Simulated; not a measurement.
Po13+, 71 electrons, occupied as [Xe] 4f14 5d3 (the NIST ground configuration). Calculated with a radial shooting solver on a logarithmic mesh with Libxc functionals: Dirac Kohn-Sham, LB94 model potential, spin-unpolarised, spherical densities, finite nucleus; open shells fill j = l - 1/2 first; Fermi nuclear charge, rms radius 5.5628 fm.

Normalised radial functions P(r) = r R(r) (large component), r in bohr:

```
   r/bohr * 5s1/2, o 5p1/2, + 5d3/2 (the largest magnitude, 1.37, reaches the edge; | marks zero, & curves that meet)
 0.002327                             +o  *
   0.0035                             +o  *
 0.005305                             + o  *
 0.007978                             +  o *
    0.012                             +  *o
  0.01804                             *+    o
  0.02713                        *    | +    o
   0.0408                     *       |   + o
  0.06135                         *   o      +
  0.09226                    o        |     *  +
   0.1387                     o       |    +    *
   0.2086                       +*    |     o
   0.3138              * +            |              o
   0.4756                       o    +|      *
   0.7153   o                         |                  +       *
    1.076           o                 |               *     +
    1.617                         o   |  *     +
    2.432                             &+
```

5s1/2: eigenvalue -410.68 eV, 4 radial nodes at r = 0.0180, 0.0728, 0.188, 0.433 bohr, <r> = 0.782 bohr, 90 % of the charge inside 1.10 bohr. 5p1/2: eigenvalue -363.51 eV, 3 radial nodes at r = 0.0607, 0.180, 0.436 bohr, <r> = 0.817 bohr, 90 % of the charge inside 1.16 bohr. 5d3/2: eigenvalue -260.41 eV, 2 radial nodes at r = 0.173, 0.487 bohr, <r> = 0.987 bohr, 90 % of the charge inside 1.42 bohr.

The run behind this took 0.12 s (wall time) on one thread (processor not recorded).
